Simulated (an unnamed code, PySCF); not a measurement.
Energy difference R1 → P1 + 0.5 P2, each structure at its B3LYP-D3(BJ)/def2-TZVP stationary point, reached from a drawn start (curvature not checked).
R1, C3H9Ga (SMILES [CH3][Ga]([CH3])[CH3]) (charge 0, multiplicity 1, Z-matrix in Å and degrees):
```
Ga
C 1 1.9888
H 2 1.0900 1 112.70
H 2 1.0927 3 108.68 1 -122.68
H 2 1.0935 3 108.32 4 -115.67
C 1 1.9888 2 120.03 3 4.53
H 6 1.0900 1 112.66 2 172.48
H 6 1.0924 7 108.76 1 122.95
H 6 1.0936 7 108.22 8 115.69
C 1 1.9888 2 120.04 3 -175.44
H 10 1.0900 1 112.70 2 2.20
H 10 1.0930 11 108.57 1 -122.36
H 10 1.0933 11 108.45 12 -115.66
```
P1, C2H6Ga (SMILES [CH3][Ga][CH3]) (charge 0, multiplicity 2, Z-matrix in Å and degrees):
```
Ga
C 1 2.0200
H 2 1.0878 1 113.22
H 2 1.0935 3 109.30 1 120.91
H 2 1.0936 3 109.25 4 118.26
C 1 2.0201 2 117.03 3 179.44
H 6 1.0879 1 113.22 2 179.64
H 6 1.0936 7 109.29 1 120.90
H 6 1.0936 7 109.26 8 118.26
```
P2, C2H6 (SMILES CC) (charge 0, multiplicity 1):
```xyz
8

C      0.000     0.000     0.763
C      0.000     0.000    -0.763
H      0.000     1.017     1.160
H     -0.881    -0.509     1.160
H      0.881    -0.509     1.160
H      0.000    -1.017    -1.160
H     -0.881     0.509    -1.160
H      0.881     0.509    -1.160
```

| level | reaction energy (kcal/mol) | minus MP2/CBS(aug-cc-pVTZ, aug-cc-pVQZ) + ΔCCSD(T)/aug-cc-pVTZ | cost |
|---|---|---|---|
| HF/aug-cc-pVDZ | 19.60 | -10.46 | - |
| HF/aug-cc-pVQZ | 19.24 | -10.81 | - |
| SVWN5/def2-TZVPPD | 33.60 | 3.54 | ×0.7 |
| PBE-D3(BJ)/def2-TZVPPD | 28.12 | -1.93 | ×1 |
| BLYP/def2-TZVPPD | 24.79 | -5.27 | ×1 |
| revPBE-D4/def2-TZVPPD | 27.35 | -2.71 | ×1 |
| r2SCAN-D3(BJ)/def2-TZVPPD | 29.00 | -1.06 | ×2 |
| B97M-V/def2-TZVPPD | 30.03 | -0.03 | ×3 |
| B3LYP-D3(BJ)/def2-TZVPPD | 27.60 | -2.46 | ×2 |
| CAM-B3LYP-D3(BJ)/def2-TZVPPD | 29.63 | -0.43 | ×2 |
| wB97M-V/def2-TZVPPD | 30.76 | 0.71 | ×4 |
| B2PLYP-D3(BJ)/def2-TZVPPD | 28.84 | -1.22 | ×3 |
| MP2/aug-cc-pVDZ | 29.20 | -0.86 | - |
| MP2/aug-cc-pVQZ | 30.51 | 0.45 | ×6 |
| MP2/CBS(aug-cc-pVTZ, aug-cc-pVQZ) | 30.81 | 0.75 | - |
| SCS-MP2/aug-cc-pVDZ | 28.65 | -1.41 | - |
| SCS-MP2/aug-cc-pVQZ | 30.25 | 0.19 | - |
| CCSD/aug-cc-pVDZ | 27.76 | -2.30 | - |
| CCSD(T)/aug-cc-pVTZ | 29.33 | -0.73 | ×700* |
| MP2/CBS(aug-cc-pVTZ, aug-cc-pVQZ) + ΔCCSD(T)/aug-cc-pVTZ | 30.06 | 0.00 | ×700* |

 The comparison column counts from a level with limits of its own.

P less R. No zero-point or thermal terms; singlets are restricted closed shells; open shells are unrestricted; no spin–orbit coupling.

Frozen-core correlation throughout. In cc and def2 sets filled d and f shells under p-block atoms count as core. CBS(a, b) extrapolates the correlation energy as X⁻³ and adds the Hartree–Fock energy of set b.

Programs: unnamed code (Gaussian basis) for Hartree–Fock, density functionals and correlated methods; PySCF for the D3/D4 terms. Each number belongs to the level named beside it.

Costs are rough ratios of core time to PBE/def2-TZVPPD (about 15 s over the structures, on one shared machine); a dash marks a level with no comparable run of its own. A star marks coupled-cluster runs past 200 virtual orbitals, where the program's memory plan changes under this machine's limit, so their costs aren't comparable with smaller runs.

The unnamed code is a quantum-chemistry and plane-wave program.
